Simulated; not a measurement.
Results of a calculation; reference values are marked as such.
Species: V V. Configuration: [Ar] 3d1. Code: a radial shooting solver on a logarithmic mesh with Libxc functionals. Model: non-relativistic Kohn-Sham, r2SCAN, spin-polarised, spherical densities, point nucleus; open shells are filled with parallel spins first; meta-GGA in the generalised Kohn-Sham scheme.

Normalised radial functions P(r) = r R(r), r in bohr:

r          2p up    3s up    3p up
0.003104  0.0035   0.0706   0.0013
0.004449  0.0070   0.0981   0.0026
0.006326  0.0139   0.1334   0.0052
0.009067  0.0276   0.1790   0.0104
0.01289   0.0534   0.2317   0.0201
0.01848   0.1030   0.2883   0.0387
0.02628   0.1908   0.3327   0.0716
0.03766   0.3454   0.3416   0.1293
0.05355   0.5868   0.2779   0.2184
0.07676   0.9395   0.1016   0.3450
0.1091    1.3559  -0.1814   0.4830
0.1564    1.7312  -0.4922   0.5709
0.2224    1.8489  -0.6116   0.4908
0.3188    1.5557  -0.3173   0.1333
0.4533    0.9574   0.3602  -0.4412
0.6498    0.3784   1.0240  -0.9743
0.9239    0.0881   1.1258  -1.0811
1.324     0.0090   0.6867  -0.7302
1.883     0.0003   0.2289  -0.2921
2.699     0.0000   0.0329  -0.0564
3.838     0.0000   0.0017  -0.0044

2p up: eigenvalue -564.49 eV, 0 radial nodes, <r> = 0.275 bohr, 90 % of the charge inside 0.451 bohr. 3s up: eigenvalue -125.27 eV, 2 radial nodes at r = 0.0883, 0.382 bohr, <r> = 0.929 bohr, 90 % of the charge inside 1.38 bohr. 3p up: eigenvalue -98.188 eV, 1 radial node at r = 0.349 bohr, <r> = 0.970 bohr, 90 % of the charge inside 1.47 bohr.

Timing: the run behind this took 0.07 s of wall time on one thread (processor not recorded).
